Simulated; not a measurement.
Born–Oppenheimer molecular dynamics of CH8BNO (12 atoms, charge 0, multiplicity 1). It starts at the highest image of a converged band, a first-order saddle point between two minima.

Computed with RKS B3LYP/6-31G*.

```json
{
 "ensemble": "NVE (velocity Verlet)",
 "time step": "0.5 fs",
 "steps asked": "200",
 "starting velocities drawn for": "300 K",
 "seed": "4277"
}
```

First frame:

```xyz
12
Properties=species:S:1:pos:R:3
B 0.028 0.327 0.282
N 0.009 -0.133 1.789
H -0.705 -0.803 2.058
H 0.898 -0.404 2.200
H 1.111 0.282 -0.235
H -0.910 -0.094 -0.347
O -0.275 1.845 0.755
C -1.471 2.492 0.326
H -2.347 1.839 0.436
H -1.610 3.402 0.917
H -1.365 2.762 -0.729
H -0.301 1.200 1.744
```

(1) What does the run give?

(2) What happens to the structure?

(3) How do temperature and energy run in time?

## Answers

(1) The run went to its last step.

```json
{"steps done": "200", "time covered": "100 fs", "mean temperature over the second half": "393 K", "spread of the potential energy over the second half": "6.4 meV per atom", "mean potential energy of the second half above the start": "-10.0 meV per atom"}
```

The conserved energy stayed within 0.19 meV per atom of its start (net change -0.0013 meV per atom), so the integration is sound. The kinetic energy rose, since the run started high on the potential surface and went downhill. It ends in pieces (BH4N + CH4O), so much of that is their flight and rotation, not heat. A run of 0.1 ps of so small a system gives no equilibrium averages. The orbitals stay closed-shell, which can raise the energy where a bond breaks towards radicals; this wasn't checked here.

(2) Between its relaxed ends the band would form B1–O7, N2–H12 and break O7–H12. These pairs go: B1–O7 1.62 → 3.08 Å, N2–H12 1.37 → 3.76 Å, O7–H12 1.18 → 0.98 Å. In the last frame they stand as before the step (other bonds may differ from the relaxed reactants and products). It ends as BH4N + CH4O. Pairs count as bonded within 1.25 times the sum of covalent radii (0.12 Å more for H–H). Another seed would give other details.

(3) 
```tsv
time (fs)	T (K)	potential energy less start (eV)	conserved less start (meV/atom)
0	300	0.000	0.00
5	172	0.167	0.06
10	122	0.232	0.07
15	196	0.136	0.10
20	228	0.095	0.11
25	163	0.179	0.14
30	242	0.077	0.18
35	340	-0.050	0.13
40	250	0.066	0.15
45	319	-0.023	0.09
50	378	-0.102	0.00
55	310	-0.013	0.02
60	364	-0.083	-0.03
65	451	-0.196	-0.06
70	379	-0.101	0.06
75	395	-0.122	0.09
80	439	-0.178	0.12
85	344	-0.055	0.15
90	378	-0.100	0.10
95	520	-0.286	-0.05
100	396	-0.124	0.00
```

Run time: 10 min on 1 thread of AMD EPYC 7R43 64-Core Processor (Zen 3), with other jobs on the host, peak memory 0.15 GiB.
